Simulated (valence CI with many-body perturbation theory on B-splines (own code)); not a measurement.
# Pa⁵⁹⁺: electric-dipole lines

Calculated by valence CI with perturbative core correlation (CI+MBPT): four valence electrons over a frozen Dirac-Fock core [Ar] 3d10, a basis of 11 s, 11 p, 10 d, 8 f, 5 g, 2 h functions for each j, with the one-electron correlation potential Σ1 (screened to all orders), the two-electron term Σ2, the three-electron term Σ3, Breit, model QED; selected single and double excitations, second order for the rest, scaled by the run's own slope (own B-spline code, finite nucleus).

The last digits are not significant, and no measured levels were compared; by estimate large intervals hold to a few tenths of a per cent, small ones and those within an open d or f shell to about a per cent. Among the levels kept, up to 430 cm⁻¹ of a level comes from second order outside the variational space, and about a tenth of that is noise between levels of different J, which matters for small intervals.

Lines 151 to 200 of 572 in falling wavelength, among levels below 1318.9 eV, chosen from the strongest by gf and those to the six lowest levels. Wavelengths and rates use the calculated energies. Electric multipoles are in the length gauge, E1 and E2 with the static RPA response of the core. Weak lines are less certain than strong ones. Lines between different terms over intervals too small for the method are left out, as are lines whose strength nearly cancels. The highest levels of a list are the least certain.

Levels are named by their leading jj configuration (3d3/2^4 stands for four electrons in 3d with j = 3/2), which in mixed levels can hold well under half, so a name can repeat and another be missing. Letters in brackets count levels of one name in rising energy.

```csv
λ vac (nm),Upper,Lower,A (s⁻¹),log gf,Branch %
4.489,(4p1/2^2 4p3/2 4d5/2) J=2,(4p1/2^2 4p3/2^2) J=2,3.60e+11,-0.26,16.9
4.484,(4s^2 4d3/2 4d5/2) J=3,(4s^2 4p3/2 4d3/2) J=3,1.74e+11,-0.43,3.8
4.482,(4s 4p3/2^2 4d5/2) J=1,(4s 4p3/2^3) J=2,4.21e+11,-0.42,14.5
4.482,(4s 4p1/2 4d3/2 4d5/2) J=3 [b],(4s 4p1/2 4p3/2 4d3/2) J=2 [b],1.89e+11,-0.40,17.9
4.482,(4s 4p1/2 4d3/2 4d5/2) J=1 [b],(4s 4p1/2 4p3/2 4d3/2) J=1 [c],2.02e+11,-0.74,17.0
4.481,(4s 4p1/2 4d5/2^2) J=3 [b],(4s 4p1/2 4p3/2 4d5/2) J=3 [d],1.90e+11,-0.40,7.5
4.479,(4s 4p1/2 4p3/2 4d5/2) J=1 [a],(4s 4p1/2 4p3/2^2) J=0,2.12e+11,-0.72,18.8
4.475,(4s 4p1/2^2 4d5/2) J=2,(4s 4p1/2^2 4p3/2) J=1,5.35e+11,-0.10,73.8
4.473,(4s 4p1/2 4p3/2 4f5/2) J=2 [b],(4s 4p1/2 4p3/2 4d3/2) J=1 [d],1.20e+11,-0.75,3.2
4.471,(4s 4p1/2 4d5/2^2) J=1 [a],(4s 4p1/2 4p3/2 4d5/2) J=0,3.61e+11,-0.49,18.3
4.466,(4s 4p3/2^2 4d5/2) J=3 [a],(4s 4p3/2^3) J=2,9.85e+10,-0.69,4.4
4.464,(4s 4p1/2 4p3/2 4d5/2) J=3 [a],(4s 4p1/2 4p3/2^2) J=3,1.04e+11,-0.66,9.6
4.460,(4s 4p1/2 4d3/2 4d5/2) J=2 [b],(4s 4p1/2 4p3/2 4d3/2) J=2 [b],1.35e+11,-0.70,15.6
4.459,(4s 4p1/2 4d5/2^2) J=1 [a],(4s 4p1/2 4p3/2 4d5/2) J=1 [c],5.79e+11,-0.29,29.3
4.455,(4s^2 4d3/2 4d5/2) J=4,(4s^2 4p3/2 4d3/2) J=3,9.93e+10,-0.58,2.5
4.449,(4s^2 4d3/2 4d5/2) J=3,(4s^2 4p3/2 4d3/2) J=2,1.36e+11,-0.55,3.0
4.441,(4s 4p1/2 4d3/2 4d5/2) J=5,(4s 4p1/2 4p3/2 4d3/2) J=4,1.53e+11,-0.30,63.5
4.438,(4s 4p1/2 4d3/2 4d5/2) J=3 [a],(4s 4p1/2 4p3/2 4d3/2) J=3 [a],1.75e+11,-0.44,20.7
4.437,(4s 4p1/2 4d3/2 4d5/2) J=3 [c],(4s 4p1/2 4p3/2 4d3/2) J=2 [c],1.43e+11,-0.53,3.5
4.436,(4s 4p1/2 4p3/2 4f7/2) J=3 [d],(4s 4p1/2 4p3/2 4d5/2) J=3 [a],7.37e+10,-0.82,2.2
4.435,(4s^2 4p3/2 4d5/2) J=2,(4s^2 4p3/2^2) J=2,4.82e+11,-0.15,98.0
4.433,(4s^2 4d5/2^2) J=4,(4s^2 4p3/2 4d5/2) J=3,1.61e+12,0.63,80.8
4.431,(4s 4p1/2 4d5/2^2) J=3 [a],(4s 4p1/2 4p3/2 4d5/2) J=4 [c],1.01e+11,-0.68,5.4
4.431,(4s 4p1/2 4d5/2^2) J=4 [a],(4s 4p1/2 4p3/2 4d5/2) J=3 [b],4.41e+11,0.07,19.1
4.420,(4s 4p1/2 4d3/2 4d5/2) J=1 [c],(4s 4p1/2 4p3/2 4d3/2) J=1 [d],3.18e+11,-0.55,5.4
4.419,(4s 4p1/2 4d5/2^2) J=0,(4s 4p1/2 4p3/2 4d5/2) J=1 [b],8.35e+11,-0.61,54.3
4.418,(4s^2 4d5/2^2) J=2,(4s^2 4p3/2 4d5/2) J=3,2.05e+11,-0.52,11.9
4.406,(4s 4p1/2 4d3/2 4d5/2) J=4 [a],(4s 4p1/2 4p3/2 4d3/2) J=3 [a],2.04e+11,-0.27,45.7
4.404,(4s 4p1/2 4d3/2 4d5/2) J=3 [c],(4s 4p1/2 4p3/2 4d3/2) J=3 [b],1.05e+11,-0.67,2.6
4.404,(4s 4p1/2 4d5/2^2) J=1 [b],(4s 4p1/2 4p3/2 4d5/2) J=2 [c],7.89e+11,-0.16,45.8
4.398,(4s^2 4p1/2 4d5/2) J=2,(4s^2 4p1/2 4p3/2) J=2,1.04e+11,-0.82,12.2
4.389,(4s 4p1/2 4d5/2^2) J=2 [a],(4s 4p1/2 4p3/2 4d5/2) J=1 [a],1.96e+11,-0.55,10.5
4.387,(4s 4p1/2 4p3/2 4d5/2) J=2 [a],(4s 4p1/2 4p3/2^2) J=2 [a],4.82e+11,-0.16,46.6
4.386,(4s^2 4d3/2 4d5/2) J=2,(4s^2 4p3/2 4d3/2) J=1,1.66e+11,-0.62,3.1
4.381,(4p1/2^2 4p3/2 4d5/2) J=1,(4p1/2^2 4p3/2^2) J=0,6.18e+11,-0.27,24.7
4.380,(4s 4p1/2 4d3/2 4d5/2) J=4 [b],(4s 4p1/2 4p3/2 4d3/2) J=4,9.38e+10,-0.61,12.0
4.378,(4s 4p1/2 4d5/2^2) J=5,(4s 4p1/2 4p3/2 4d5/2) J=4 [b],5.67e+11,0.25,33.9
4.378,(4s 4p1/2 4d3/2 4d5/2) J=3 [a],(4s 4p1/2 4p3/2 4d3/2) J=2 [a],2.47e+11,-0.30,29.2
4.378,(4s 4p1/2 4d5/2^2) J=1 [b],(4s 4p1/2 4p3/2 4d5/2) J=1 [c],2.77e+11,-0.62,16.1
4.377,(4s^2 4p1/2 4d5/2) J=3,(4s^2 4p1/2 4p3/2) J=2,6.37e+11,0.11,100.0
4.375,(4s 4p1/2 4p3/2 4f7/2) J=2 [c],(4s 4p1/2 4p3/2 4d5/2) J=2 [a],2.01e+11,-0.54,7.9
4.374,(4s 4p1/2 4p3/2 4f5/2) J=2 [a],(4s 4p1/2 4p3/2 4d3/2) J=2 [b],2.78e+11,-0.40,24.9
4.372,(4s 4p1/2 4d3/2 4d5/2) J=2 [c],(4s 4p1/2 4p3/2 4d3/2) J=2 [c],1.29e+11,-0.73,2.7
4.372,(4s 4p1/2 4p3/2 4d5/2) J=0,(4s 4p1/2 4p3/2^2) J=1 [b],7.54e+11,-0.67,44.2
4.372,(4s 4p1/2 4p3/2 4d5/2) J=3 [b],(4s 4p1/2 4p3/2^2) J=3,4.17e+11,-0.08,28.4
4.365,(4s 4p1/2 4d5/2^2) J=2 [b],(4s 4p1/2 4p3/2 4d5/2) J=1 [b],2.46e+11,-0.45,14.0
4.357,(4s 4p1/2 4p3/2 4d5/2) J=2 [c],(4s 4p1/2 4p3/2^2) J=1 [b],1.16e+11,-0.78,3.6
4.354,(4s 4p1/2 4d3/2 4d5/2) J=2 [c],(4s 4p1/2 4p3/2 4d3/2) J=1 [b],1.90e+11,-0.57,4.0
4.346,(4s^2 4d3/2 4d5/2) J=2,(4s^2 4p3/2 4d3/2) J=2,4.02e+11,-0.24,7.4
4.340,(4s 4p1/2^2 4d5/2) J=3,(4s 4p1/2^2 4p3/2) J=2,6.20e+11,0.09,91.3
```

A run of the calculation behind this took 2.2 min of wall time on one thread of Arm Neoverse V2. The host was shared with other jobs.
